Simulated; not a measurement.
Results of a calculation; reference values are marked as such.
No+, configuration [Hg] 5f14 6p5.75 7s1 7p0.25 (fractional occupations, a model configuration). Code: a radial shooting solver on a logarithmic mesh with Libxc functionals. Model: scalar-relativistic Kohn-Sham, PBE, spin-polarised, spherical densities, finite nucleus; open shells are filled with parallel spins first (spin-orbit coupling, left out, can overturn this in heavy ions); Fermi nuclear charge, rms radius 5.9 fm (estimated from 0.836 A^(1/3) + 0.57 fm).

Normalised radial functions P(r) = r R(r), r in bohr:

| r | 6p down |
|---|---|
| 0.003003 | 0.0179 |
| 0.003524 | 0.0227 |
| 0.004168 | 0.0290 |
| 0.004891 | 0.0365 |
| 0.005786 | 0.0462 |
| 0.00679 | 0.0573 |
| 0.008032 | 0.0713 |
| 0.009426 | 0.0867 |
| 0.01115 | 0.1049 |
| 0.01309 | 0.1236 |
| 0.01548 | 0.1434 |
| 0.01816 | 0.1605 |
| 0.02149 | 0.1738 |
| 0.02522 | 0.1781 |
| 0.02983 | 0.1695 |
| 0.035 | 0.1442 |
| 0.04141 | 0.0964 |
| 0.04859 | 0.0304 |
| 0.05748 | -0.0551 |
| 0.06746 | -0.1401 |
| 0.0798 | -0.2127 |
| 0.09364 | -0.2425 |
| 0.1108 | -0.2101 |
| 0.13 | -0.1105 |
| 0.1538 | 0.0494 |
| 0.1805 | 0.2109 |
| 0.2135 | 0.3231 |
| 0.2505 | 0.3169 |
| 0.2963 | 0.1675 |
| 0.3477 | -0.0750 |
| 0.4114 | -0.3371 |
| 0.4827 | -0.4814 |
| 0.5711 | -0.4355 |
| 0.6701 | -0.1971 |
| 0.7927 | 0.1795 |
| 0.9303 | 0.5442 |
| 1.1 | 0.8250 |
| 1.291 | 0.9418 |
| 1.528 | 0.9074 |
| 1.793 | 0.7658 |
| 2.121 | 0.5641 |
| 2.489 | 0.3746 |
| 2.944 | 0.2146 |
| 3.455 | 0.1104 |
| 4.087 | 0.0466 |
| 4.796 | 0.0170 |
| 5.673 | 0.0047 |
| 6.657 | 0.0011 |
| 7.875 | 0.0002 |
| 9.242 | 0.0000 |
| 10.93 | 0.0000 |
| 12.83 | 0.0000 |
| 15.18 | 0.0000 |

6p down: eigenvalue -33.909 eV, 4 radial nodes at r = 0.0517, 0.147, 0.332, 0.735 bohr, <r> = 1.55 bohr, 90 % of the charge inside 2.25 bohr.

The run behind this took 0.34 s of wall time on one thread (processor not recorded).
